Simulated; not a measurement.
Consider the ligand exchange at a Ga–Br bond: `[Cl][GaH][Br]` + `C[SeH]` → `C[Se][GaH][Cl]` + HBr.

Computed with an electronic-structure code on PBE0-D4/def2-TZVP structures; ΔE is electronic, products minus reactants. CBS: MP2 limit from def2 TZ/QZ plus the TZ coupled-cluster correction, frozen cores. Functionals use def2-TZVPP. For Br, Ga, Se outer-core shells are correlated without core-valence functions, which leaves a few kJ/mol of doubt a bond. Scalar relativity is left out up to krypton. Each species was taken in one conformer, which may not be the lowest.

| level | ΔE (kcal/mol) |
| --- | --- |
| B97M-V | 5.4 |
| BLYP | 5.5 |

Question: What does CCSD(T)/CBS give? (An estimate is asked.)

Answer: Computed: +3.9 kcal/mol. The listed levels differ from it by 1.5, 1.6 kcal/mol.

Largest T1 diagnostic among the species: 0.011.

From BLYP to BHLYP (50 % exact exchange), in def2-TZVPP and without D4, ΔE moves by +1.5 kcal/mol. At CCSD(T), def2-SVP lies +1.6 kcal/mol from the extrapolated value and def2-TZVPP +0.6 kcal/mol.

CCSD(T)/CBS has its own doubt, a few kJ/mol and more with outer-core shells, so smaller differences from it don't rank the levels.

Wall-clock times of runs on species here: PBE0-D4/def2-TZVP vibrational analysis (4 runs), 3.5 s to 2.1 min each. They ran on 2 threads of AMD EPYC 7R13 (where recorded), plus one NVIDIA H100 GPU for one of the runs. Some shared hosts and GPUs; development build.
